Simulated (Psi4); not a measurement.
The Psi4 input:
```
memory 2 GB

molecule mol {
0 2
C    -0.982806   -0.640317    0.009182
C     0.008928    0.456806    0.003562
H    -0.514694   -1.629554   -0.005653
H    -1.602347   -0.538696    0.898221
H    -1.628027   -0.524487   -0.859623
O     1.198543    0.474226   -0.013676
}

set {
  basis def2-svp
  reference uhf
}

energy('omp2')
print_variables()
```

### Question
What does this run give for the SCF-reference <S^2>, number of basis functions, MP2 correlation energy, nuclear repulsion energy?

### Answer

- SCF-reference <S^2> = 0.764
- number of basis functions = 57
- MP2 correlation energy = -0.4414 Eh
- nuclear repulsion energy = 63.0125 Eh

These values belong to the state on which the SCF converged, which isn't shown to be the lowest.
